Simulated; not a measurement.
AlMe2(OAc) (C4H9AlO2). The state is a triplet with charge 0. Geometry PBE-D4/def2-SVP, that of the neutral singlet.

```xyz
16

Al   -0.7573   -0.3246    0.2026
C    -0.9193   -2.2674    0.0006
H     0.0107   -2.7316   -0.3881
H    -1.7404   -2.5385   -0.6971
H    -1.1523   -2.7579    0.9700
C    -2.1651    0.8965    0.8083
H    -1.8003    1.9387    0.9194
H    -2.5853    0.5862    1.7888
H    -3.0145    0.9196    0.0921
O     0.3449    0.4703   -1.2058
C     1.2756    0.5993   -0.3282
C     2.6156    1.1652   -0.6845
O     1.0114    0.1930    0.8626
H     2.5217    1.8839   -1.5182
H     3.2694    0.3341   -1.0216
H     3.0851    1.6331    0.1991
```

At PBE-D4/def2-TZVP an occupied level of the charge 0 triplet lies above an empty one (by up to 0.04 eV), so this SCF solution is probably not the lowest. At PBE-D4/def2-TZVP, r2SCAN-D4/def2-TZVP the gap within one spin of the charge 0 triplet nearly closes, so an electron or hole may be smeared out by delocalisation error. At PBE0-D4/def2-TZVP a singlet of charge 0 lies 5.74 eV below the triplet at the same geometry.

Q: Estimate the α-spin orbital energies around the gap (eV) with PBE-D4/def2-TZVP, r2SCAN-D4/def2-TZVP, PBE0-D4/def2-TZVP.

A: 
| orbital | PBE-D4/def2-TZVP | r2SCAN-D4/def2-TZVP | PBE0-D4/def2-TZVP |
| --- | --- | --- | --- |
| HOMO−5 | -9.02 | -9.61 | -10.78 |
| HOMO−4 | -8.51 | -9.45 | -10.76 |
| HOMO−3 | -7.68 | -8.36 | -10.32 |
| HOMO−2 | -7.49 | -7.94 | -9.05 |
| HOMO−1 | -7.32 | -7.35 | -7.89 |
| HOMO | -1.35 | -1.96 | -3.51 |
| LUMO | -0.49 | 0.17 | 0.44 |
| LUMO+1 | -0.31 | 0.22 | 0.63 |
| LUMO+2 | 0.68 | 1.25 | 1.34 |
| LUMO+3 | 0.77 | 1.60 | 1.64 |
| LUMO+4 | 1.35 | 2.03 | 2.39 |
| LUMO+5 | 1.67 | 2.65 | 2.79 |
| β HOMO | -6.96 | -7.03 | -7.82 |
| β LUMO | -7.00 | -7.02 | -6.31 |

Wall times with 16 atoms in the input: PBE-D4/def2-TZVP single point, 15 s; PBE0-D4/def2-TZVP single point, 22 s; r2SCAN-D4/def2-TZVP single point, 31 s. They ran on 4 threads of Arm Neoverse V2. Launch command: `dft run in.yaml --threads 4 --pin off --events-out ev --progress --plain --max-ram 4787MiB`. Each time covers all that its run computed. The hosts were shared with other jobs. The program was a development build.
